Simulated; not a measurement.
Species: Np V. Configuration: [Hg] 5f(5/2: 4, 7/2: 0) 6p(1/2: 2, 3/2: 3) (not the ground configuration). All-electron calculation, Dirac Kohn-Sham, relativistic LDA (MacDonald-Vosko exchange, VWN5 correlation), spin-unpolarised, spherical densities, finite nucleus; Fermi nuclear charge, rms radius 5.7436 fm. Program: a radial shooting solver on a logarithmic mesh with Libxc functionals.

Radial electron density D(r) = 4 pi r^2 rho(r):

```
   r/bohr * D(r) (the largest magnitude, 178, reaches the edge; | marks zero)
 0.001127 |        *
 0.001502 |           *
  0.00202 |                *
 0.002716 |                       *
 0.003622 |                             *
  0.00487 |                                    *
 0.006548 |                                          *
 0.008733 |                                            *
  0.01174 |                                          *
  0.01579 |                                       *
  0.02105 |                                       *
  0.02831 |                                              *
  0.03806 |                                                      *
  0.05076 |                                                    *
  0.06825 |                                            *
  0.09176 |                                                *
   0.1224 |                                                     *
   0.1645 |                                       *
   0.2212 |                                 *
    0.295 |                                      *
   0.3967 |                         *
   0.5333 |             *
   0.7113 |           *
   0.9564 |      *
    1.286 |   *
    1.715 | *
    2.306 |*
      3.1 *
    4.135 *
    5.559 *
```

D(r) has 4 maxima, at r = 0.00873, 0.0416, 0.116, 0.286 bohr, and minima at 0.0178, 0.0733, 0.206 bohr, inside which lie 2.07, 10.90, 30.22 electrons.

The run behind this took 0.43 s (wall time) on one thread (processor not recorded).
